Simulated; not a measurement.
tantalum atom (Ta), quartet (core potentials on Ta); BLYP/def2-SVP run with an electronic-structure code.

A correct input:

The input:
Input:
```yaml
crystal:
  periodic: [false, false, false]
  atoms:
    - {symbol: Ta, position_ang: [0.00000000, 0.00000000, 0.00000000]}
basis:
  gaussian:
    orbitals: def2-SVP
hamiltonian:
  xc: blyp
magnetization: {spin_polarized: true, initial_magnetization: 3}
```

It converges to -56.82040 Eh.

Edit:
```diff
 magnetization: {spin_polarized: true, initial_magnetization: 3}
+scf:
+  occupations: {method: fixed}
```

### Question
Predict the outcome of the edited job.

### Answer
A plane-wave key was typed in a Gaussian-basis run. The program stops before any SCF cycle: `Error: invalid value for 'basis.gaussian': such a run doesn't read scf.occupations; remove what it names`.

Edit:
```diff
   xc: blyp
-magnetization: {spin_polarized: true, initial_magnetization: 3}
```

### Question
What happens when this is run?

### Answer
The magnetization block was left out for an open shell. The run ends without an error, but with the wrong result: -56.77780 Eh against -56.82040 Eh for the correct input (26.73 kcal/mol). Signs: <S^2> 0.75 in place of 3.75.

Edit:
Input:
```diff
   gaussian:
-    orbitals: def2-SVP
+    orbital: def2-SVP
 hamiltonian:
```

### Question
Predict the outcome of the edited job.

### Answer
A key is misspelt. The program stops before any SCF cycle: `Error: YAML parse error: error: line 7 column 5: unknown field 'orbital', expected one of orbitals, fitting, final_grid, nuclear_model, ghost_atoms, point_charges, symmetry_tolerance_ang, pivot_positions_ang, initial_orbitals, maximum_overlap, occupation`.

Edit:
```diff
 magnetization: {spin_polarized: true, initial_magnetization: 3}
+accuracy: tight
```

### Question
What does the program do after this edit?

### Answer
accuracy has a value that isn't offered. The program stops before any SCF cycle: `Error: YAML parse error: error: line 11 column 1: unknown variant 'tight', expected one of low, medium, high`.
